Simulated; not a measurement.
Consider the ligand exchange at the Si–O bond: `[SiH3]O[Si]1(Cl)CO1` + `C=NC=N` → `C=N/C=N/[SiH3]` + `O[Si]1(Cl)CO1`.

Gas-phase electronic energies from the program, PBE0-D4/def2-TZVP geometries. CBS: MP2 limit from def2 TZ/QZ plus the TZ coupled-cluster correction, frozen cores. DFT in def2-TZVPP. One conformer a species, not always the lowest.

`[SiH3]O[Si]1(Cl)CO1`:

```xyz
11

Si   -1.048    1.132    1.699
O    -0.404    0.486    0.326
Si    0.665   -0.463   -0.392
Cl    1.790   -1.393    1.015
C     0.512   -1.082   -2.058
O     1.437    0.074   -1.720
H    -0.184    0.809    2.860
H    -2.400    0.558    1.894
H    -1.136    2.599    1.516
H    -0.293   -0.772   -2.721
H     1.061   -1.949   -2.419
```

`C=NC=N`:

Cartesian coordinates in Å:
```
C -0.216 -1.271 -0.578
N -0.365 -0.430 0.355
C 0.250 0.821 0.166
N 0.195 1.764 0.998
H 0.357 -1.058 -1.490
H -0.669 -2.256 -0.488
H 0.806 0.963 -0.770
H -0.357 1.467 1.806
```

`C=N/C=N/[SiH3]`:

Cartesian coordinates in Å:
```
C -1.716 -1.394 1.128
N -1.748 -0.765 0.036
C -0.567 -0.243 -0.483
N 0.198 0.519 0.167
Si 1.611 1.270 -0.502
H -0.783 -1.594 1.666
H -2.647 -1.756 1.561
H -0.426 -0.521 -1.538
H 1.846 0.873 -1.923
H 1.452 2.744 -0.430
H 2.781 0.868 0.318
```

`O[Si]1(Cl)CO1`:

Cartesian coordinates in Å:
```
O -1.828 0.504 -0.331
Si -0.345 0.430 0.318
Cl -0.455 1.424 2.069
C 0.941 -0.762 -0.028
O 0.966 0.633 -0.629
H -1.910 0.228 -1.247
H 0.852 -1.529 -0.795
H 1.779 -0.929 0.644
```

CCSD(T)/CBS gives +15.5 kcal/mol.

Another level gave +13.5 kcal/mol. Which?
A. PBE0/def2-TZVPP
B. MP2/def2-TZVPP
C. PBE-D4/def2-TZVPP
D. SCS-MP2/def2-TZVPP

A. PBE0 13.5, SCS-MP2/def2-TZVPP 15.6, MP2/def2-TZVPP 14.5, PBE-D4 12.4 kcal/mol.

Largest T1 diagnostic among the species: 0.015.

From PBE to PBE0 (25 % exact exchange), in def2-TZVPP and without D4, ΔE moves by +1.2 kcal/mol. In def2-TZVPP, CCSD(T) changes the Hartree–Fock value by −2.5 kcal/mol (the triples alone add −0.5 kcal/mol) and MP2 changes it by −3.6 kcal/mol.

CCSD(T)/CBS has its own doubt, a few kJ/mol and more with outer-core shells, so smaller differences from it don't rank the levels.

Wall-clock times of runs on species here (8 to 11 atoms): PBE-D4/def2-TZVPP single point (4 runs), 2.6 to 3.1 s each on 2 to 4 threads; PBE0-D4/def2-TZVPP single point (4 runs), 2.5 to 4.4 s each on 2 to 4 threads; PBE0-D4/def2-TZVP relaxation (4 runs), 19 s to 1.9 min each on 2 to 4 threads; PBE0-D4/def2-TZVP vibrational analysis (2 runs), 77 s to 2.3 min each on 2 threads; CCSD(T)/def2-TZVPP single point (4 runs), 31 s to 5 min each on 2 to 4 threads. They ran on Arm Neoverse V1 or Arm Neoverse V2 (where recorded). Some hosts were shared, so the times are rough. The program was a development build.
